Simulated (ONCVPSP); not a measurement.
**zirconium: ONCV pseudisation with revPBE, scalar-relativistic reference atom.**

Input for ONCVPSP 4.0.1:

```
# ATOM AND REFERENCE CONFIGURATION
# atsym  z   nc   nv     iexc    psfile
  Zr 40.00    6    5  -102130      upf
#
#   n    l    f
    1    0    2.00
    2    0    2.00
    2    1    6.00
    3    0    2.00
    3    1    6.00
    3    2   10.00
    4    0    2.00
    4    1    6.00
    4    2    2.00
    5    0    1.75
    5    1    0.25
#
# PSEUDOPOTENTIAL AND OPTIMIZATION
# lmax
    2
#
#   l,   rc,      ep,       ncon, nbas, qcut
    0    2.15    0.00    5   10    6.30
    1    2.25    0.00    4    8    7.60
    2    2.25    0.00    4    9    6.10
#
# LOCAL POTENTIAL
# lloc, lpopt,  rc(5),   dvloc0
    4    3    1.90    4.00
#
# VANDERBILT-KLEINMAN-BYLANDER PROJECTORs
# l, nproj, debl
    0    2    0.70
    1    2    0.30
    2    2    0.80
#
# MODEL CORE CHARGE
# icmod, fcfact, rcfact
    0    0.00    0.00
#
# LOG DERIVATIVE ANALYSIS
# epsh1, epsh2, depsh
   -4.00    5.00    0.02
#
# OUTPUT GRID
# rlmax, drl
    6.00    0.01
#
# TEST CONFIGURATIONS
# ncnf
    4
# nvcnf
#   n    l    f
    5
    4    0    2.00
    4    1    6.00
    4    2    2.00
    5    0    2.00
    5    1    0.00
#
    5
    4    0    2.00
    4    1    6.00
    4    2    2.00
    5    0    1.00
    5    1    0.00
#
    5
    4    0    2.00
    4    1    6.00
    4    2    2.00
    5    0    0.00
    5    1    0.00
#
    5
    4    0    2.00
    4    1    6.00
    4    2    1.00
    5    0    0.00
    5    1    0.00
#
```

Command:

```bash
oncvpsp.x < Zr.dat > Zr.out
```

Resulting log (shortened: citation, most of the input echo, consistency checks and plot data are left out):

```
ONCVPSP  (Optimized Norm-Conservinng Vanderbilt PSeudopotential)
scalar-relativistic version 4.0.1

#   n    l    f        energy (Ha)
    1    0    2.00    -6.5510741E+02
    2    0    2.00    -9.0782156E+01
    2    1    6.00    -8.0945489E+01
    3    0    2.00    -1.4890184E+01
    3    1    6.00    -1.1685764E+01
    3    2   10.00    -6.4307645E+00
    4    0    2.00    -2.0144934E+00
    4    1    6.00    -1.2045521E+00
    4    2    2.00    -1.4118915E-01
    5    0    1.75    -1.6848311E-01
    5    1    0.25    -5.8834331E-02

Reference configufation results
  iterations    25
  all-electron total energy (Ha)   -3.59869437D+03

Begin loop to  construct optimized pseudo wave functions
and semi-local pseudopoentials for all angular momenta

Calculating optimized projector #   1

 for l=   0

    Fraction of norm inside rc  0.972445
    Optimizing pswf for qcut=   6.30 a_B^-1,  ecut=  19.86 Ha
    Residual kinetic energy error=  2.02D-06 Ha

    Energy error per electron        Cutoff
         Ha          eV             Ha
         0.01000     0.27211        9.51
         0.00100     0.02721       13.32
         0.00010     0.00272       15.96
         0.00001     0.00027       18.44

Calculating optimized projector #   2

 for l=   0

    Fraction of norm inside rc  0.085647
    Optimizing pswf for qcut=   6.30 a_B^-1,  ecut=  19.86 Ha
    Residual kinetic energy error=  1.58D-06 Ha

    Energy error per electron        Cutoff
         Ha          eV             Ha
         0.01000     0.27211        4.22
         0.00100     0.02721       11.86
         0.00010     0.00272       15.29
         0.00001     0.00027       17.95

Calculating optimized projector #   1

 for l=   1

    Fraction of norm inside rc  0.943084
    Optimizing pswf for qcut=   7.61 a_B^-1,  ecut=  28.93 Ha
    Residual kinetic energy error=  4.84D-09 Ha

    Energy error per electron        Cutoff
         Ha          eV             Ha
         0.01000     0.27211        7.86
         0.00100     0.02721       10.33
         0.00010     0.00272       12.46
         0.00001     0.00027       14.10

Calculating optimized projector #   2

 for l=   1

    Fraction of norm inside rc  0.033961
    Optimizing pswf for qcut=   7.61 a_B^-1,  ecut=  28.93 Ha
    Residual kinetic energy error=  9.78D-10 Ha

    Energy error per electron        Cutoff
         Ha          eV             Ha
         0.01000     0.27211        4.96
         0.00100     0.02721        7.66
         0.00010     0.00272        9.84
         0.00001     0.00027       12.01

   Wellstate for l =  2  n =  5
     eigenvalue =   0.6588
     asymptotic potential =   1.1588
     half-point radius =  4.1461

Calculating optimized projector #   1

 for l=   2

    Fraction of norm inside rc  0.582563
    Optimizing pswf for qcut=   6.10 a_B^-1,  ecut=  18.61 Ha
    Residual kinetic energy error=  2.90D-06 Ha

    Energy error per electron        Cutoff
         Ha          eV             Ha
         0.01000     0.27211        9.75
         0.00100     0.02721       12.92
         0.00010     0.00272       15.44
         0.00001     0.00027       17.40

Calculating optimized projector #   2

 for l=   2

    Fraction of norm inside rc  0.212306
    Optimizing pswf for qcut=   6.10 a_B^-1,  ecut=  18.61 Ha
    Residual kinetic energy error=  7.97D-06 Ha

    Energy error per electron        Cutoff
         Ha          eV             Ha
         0.01000     0.27211       10.42
         0.00100     0.02721       13.61
         0.00010     0.00272       16.17
         0.00001     0.00027       18.87

Construct Vanderbilt / Kleinmman-Bylander projectors

B matrix Hermiticity error, ll=   0
   1   2    1.3469E-04

  Orthonormal projector coefficients -2.9384E+00 -1.5050E+00

B matrix Hermiticity error, ll=   1
   1   2    5.1064E-05

  Orthonormal projector coefficients -3.4432E+00 -7.4926E-01

B matrix Hermiticity error, ll=   2
   1   2    5.7566E-05

  Orthonormal projector coefficients -4.1318E+00 -1.1133E+00

Pseudoatom total energy  -47.179781

Diagnostic tests using Vanderbilt-Kleinman-Bylander pseudopotentials
  1 or more projectors used as specified by nproj input data

   l    rcore       rmatch      e in        delta e   norm test  slope test

   0   2.1599274   2.2255074  -2.0144934  -0.0000002   1.0001712   1.0001593
   0   2.1599274   2.2255074  -0.1684831   0.0000011   1.0000153   1.0000120

   1   2.2522936   2.3206781  -1.2045521  -0.0000007   1.0001039   1.0001030
   1   2.2522936   2.3206781  -0.0588343   0.0000010   1.0000218   1.0000192

   2   2.2522936   2.3206781  -0.1411891  -0.0000002   1.0000419   1.0000435
   2   2.2522936   2.3206781   0.6588108   0.0000003   1.0001416   1.0001416

 Testing for bound ghosts
   n   l    E NL Schr. Eq   E Basis Diag.   E Cutoff

   1   0       -2.014494       -2.014492     96.47
   2   0       -0.168482       -0.146584     96.47

   2   1       -1.204553       -1.204549     60.02
   3   1       -0.058833       -0.006728     60.02

   3   2       -0.141189       -0.138536     87.30

 Testing for highly-localized positive-energy ghosts
       l    <radius>/rc     E Basis Diag.   E Cutoff

Test configuration 0

   n   l     f        eae           eps        diff
   1   0  2.0000 -655.10741499
   2   0  2.0000  -90.78215648
   2   1  6.0000  -80.94548899
   3   0  2.0000  -14.89018397
   3   1  6.0000  -11.68576352
   3   2 10.0000   -6.43076449
   4   0  2.0000   -2.01449345   -2.01449367   -2.23D-07
   4   1  6.0000   -1.20455213   -1.20455278   -6.54D-07
   4   2  2.0000   -0.14118915   -0.14118936   -2.14D-07
   5   0  1.7500   -0.16848311   -0.16848203    1.08D-06
   5   1  0.2500   -0.05883433   -0.05883332    1.01D-06

    Total energies and differences
      AE_ref= -3.59869437D+03  AE_tst= -3.59869437D+03  dif=  0.00D+00
      PS_ref= -4.71797810D+01  PS_tst= -4.71797810D+01  dif= -1.26D-11
      PSP excitation error=  1.26D-11

Test configuration 1

   n   l     f        eae           eps        diff
   1   0  2.0000 -655.09545245
   2   0  2.0000  -90.77043398
   2   1  6.0000  -80.93376273
   3   0  2.0000  -14.87837680
   3   1  6.0000  -11.67396226
   3   2 10.0000   -6.41898535
   4   0  2.0000   -2.00262551   -2.00255731    6.82D-05
   4   1  6.0000   -1.19270235   -1.19266890    3.35D-05
   4   2  2.0000   -0.13103571   -0.13104388   -8.17D-06
   5   0  2.0000   -0.16148423   -0.16147940    4.82D-06

    Total energies and differences
      AE_ref= -3.59869437D+03  AE_tst= -3.59872160D+03  dif= -2.72D-02
      PS_ref= -4.71797810D+01  PS_tst= -4.72070084D+01  dif= -2.72D-02
      PSP excitation error=  2.95D-06

Test configuration 2

   n   l     f        eae           eps        diff
   1   0  2.0000 -655.34213924
   2   0  2.0000  -91.01467253
   2   1  6.0000  -81.17816800
   3   0  2.0000  -15.12281225
   3   1  6.0000  -11.91836954
   3   2 10.0000   -6.66321363
   4   0  2.0000   -2.24688824   -2.24740480   -5.17D-04
   4   1  6.0000   -1.43731334   -1.43755103   -2.38D-04
   4   2  2.0000   -0.36468549   -0.36465230    3.32D-05
   5   0  1.0000   -0.36155224   -0.36158703   -3.48D-05

    Total energies and differences
      AE_ref= -3.59869437D+03  AE_tst= -3.59846193D+03  dif=  2.32D-01
      PS_ref= -4.71797810D+01  PS_tst= -4.69472889D+01  dif=  2.32D-01
      PSP excitation error= -4.80D-05

Test configuration 3

   n   l     f        eae           eps        diff
   1   0  2.0000 -655.63402749
   2   0  2.0000  -91.30346010
   2   1  6.0000  -81.46716020
   3   0  2.0000  -15.41144996
   3   1  6.0000  -12.20695837
   3   2 10.0000   -6.95159334
   4   0  2.0000   -2.53309859   -2.53439178   -1.29D-03
   4   1  6.0000   -1.72251823   -1.72314867   -6.30D-04
   4   2  2.0000   -0.63266816   -0.63258176    8.64D-05

    Total energies and differences
      AE_ref= -3.59869437D+03  AE_tst= -3.59799161D+03  dif=  7.03D-01
      PS_ref= -4.71797810D+01  PS_tst= -4.64768365D+01  dif=  7.03D-01
      PSP excitation error= -1.84D-04

Test configuration 4

psatom: WARNING lschvkbb convergence error n,l,iter=   3   1   4
ea(ii),et,emin,emax -6.460889E-02 -7.106978E-02 -7.106978E-02 -7.106978E-02
run_config: WARNING for fully non-local PS atom, stg. 1
 WARNING no output for configuration 5
```

The run took about 4.5 s on one core of a shared server CPU.
